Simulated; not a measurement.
Input:
A basis named .json is the Basis Set Exchange file of that set.

Input:
```yaml
crystal:
  periodic: [false, false, false]
  atoms:
    - {symbol: Mg, position_ang: [0.50444722, 0.11252104, 0.03963548]}
    - {symbol: F, position_ang: [-0.52263950, 1.12999855, -1.07573318]}
    - {symbol: F, position_ang: [-0.14995679, -1.28002660, 1.02288586]}
basis:
  gaussian:
    orbitals: def2-QZVPPD.json
total_charge: -1
magnetization: {spin_polarized: true, initial_magnetization: 1}
correlation: {method: ccsd_t, electrons: outside_noble_gas}
```

Question: What final total energy does it print?

Answer: -399.36705 Eh (CCSD(T)/def2-QZVPPD). The basis has 195 functions.
